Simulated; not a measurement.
Md91+, 10 electrons, occupied as [Ne]. Method: scalar-relativistic Kohn-Sham, SCAN, spin-polarised, spherical densities, finite nucleus; meta-GGA in the generalised Kohn-Sham scheme; Fermi nuclear charge, rms radius 5.89 fm (estimated from 0.836 A^(1/3) + 0.57 fm); computed with a radial shooting solver on a logarithmic mesh with Libxc functionals.

Unscreened Slater integrals over Kohn-Sham orbitals (hartree). They are taken over the spin-up orbitals.

integral,value
"F0(2p,2p)",19.539
"F2(2p,2p)",9.1507
"F0(2p,2s)",18.888
"G1(2p,2s)",11.099
"F0(2p,1s)",26.882
"G1(2p,1s)",4.9619
"F0(2s,2s)",18.576
"F0(2s,1s)",26.803
"G0(2s,1s)",3.0215
"F0(1s,1s)",82.140

Run time: the calculation behind this took 0.09 s (wall time) on one thread (processor not recorded).
